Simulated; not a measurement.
Compare A (`OB1BC1`) with its isomer B (`BB1CO1`).

Gas-phase electronic energies from the program, PBE0-D4/def2-TZVP geometries. CCSD(T)/CBS adds triple-zeta CCSD(T) − MP2 to the extrapolated MP2 energy (def2 sets, frozen cores). Functionals use def2-TZVPP. B3LYP here is the variant with VWN-RPA as its local correlation; programs differ in this. Each species was taken in one conformer, which may not be the lowest.

Which is lower in electronic energy at CCSD(T)/CBS, and by how much? (Estimate.)

Computed: A, by 56.9 kJ/mol.

Give E(B) − E(A) in kJ/mol with PBE-D4, CCSD/def2-TZVPP, PBE0-D4, MP2/def2-TZVPP, r2SCAN-D4, B3LYP-D4, LDA (SPW92). (Best estimate.)

Computed: PBE-D4 58.7, CCSD/def2-TZVPP 45.3, PBE0-D4 58.8, MP2/def2-TZVPP 62.0, r2SCAN-D4 59.4, B3LYP-D4 46.3, LDA (SPW92) 84.0. None reverses the order clearly.

Does the order hold for the free energy at 298.15 K (harmonic terms from PBE0-D4)? (Estimate.)

The program gave: Yes: G(B) − G(A) = +54.1 kJ/mol, for one conformer each.

Largest T1 diagnostic: 0.016.

At CCSD(T), def2-SVP lies −10.9 kJ/mol from the extrapolated value and def2-TZVPP −5.4 kJ/mol. In def2-TZVPP, CCSD(T) changes the Hartree–Fock value by +33.9 kJ/mol (the triples alone add +6.2 kJ/mol) and MP2 changes it by +44.4 kJ/mol.

Wall times of runs on species here (8 atoms): CCSD(T)/def2-SVP single point (2 runs), 1.4 to 1.8 s each; PBE0-D4/def2-TZVPP single point (2 runs), 1.6 to 2.1 s each; PBE0-D4/def2-TZVP relaxation (2 runs), 17 to 21 s each; PBE0-D4/def2-TZVP vibrational analysis (2 runs), 60 to 75 s each. They ran on 2 threads of Arm Neoverse V1 or Arm Neoverse V2. The hosts were shared with other jobs. The program was a development build.
